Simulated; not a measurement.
Results of a calculation; reference values are marked as such.
U3+, 89 electrons, occupied as [Xe] 4f14 5d10 5f3 6s1.75 6p6 7p0.25 (fractional occupations, a model configuration). Code: a radial shooting solver on a logarithmic mesh with Libxc functionals. Model: Dirac Kohn-Sham, PBEsol, spin-unpolarised, spherical densities, point nucleus; open shells fill j = l - 1/2 first.

Normalised radial functions P(r) = r R(r) (large component), r in bohr:

r            6p3/2    6d3/2
0.0006393   0.0005   0.0000
0.001025    0.0013   0.0000
0.001656    0.0031   0.0001
0.002655    0.0071   0.0002
0.004257    0.0160   0.0006
0.00688     0.0349   0.0018
0.01103     0.0693   0.0056
0.01768     0.1200   0.0163
0.02858     0.1617   0.0442
0.04581     0.1147   0.0983
0.07404    -0.0856   0.1563
0.1187     -0.2209   0.1060
0.1903      0.0806  -0.1216
0.3075      0.2873  -0.1958
0.493      -0.3002   0.1819
0.7968     -0.2626   0.3000
1.277       0.6820  -0.2924
2.048       0.7709  -0.7272
3.309       0.2197  -0.4731
5.306       0.0144  -0.1033
8.506       0.0001  -0.0045

6p3/2: eigenvalue -44.270 eV, 4 radial nodes at r = 0.0623, 0.175, 0.402, 0.914 bohr, <r> = 1.84 bohr, 90 % of the charge inside 2.62 bohr. 6d3/2 (empty): eigenvalue -23.489 eV, 3 radial nodes at r = 0.152, 0.408, 1.05 bohr, <r> = 2.47 bohr, 90 % of the charge inside 3.62 bohr.

The run behind this took 0.31 s of wall time on one thread of Arm Neoverse N1. The host was shared, so the time is rough.
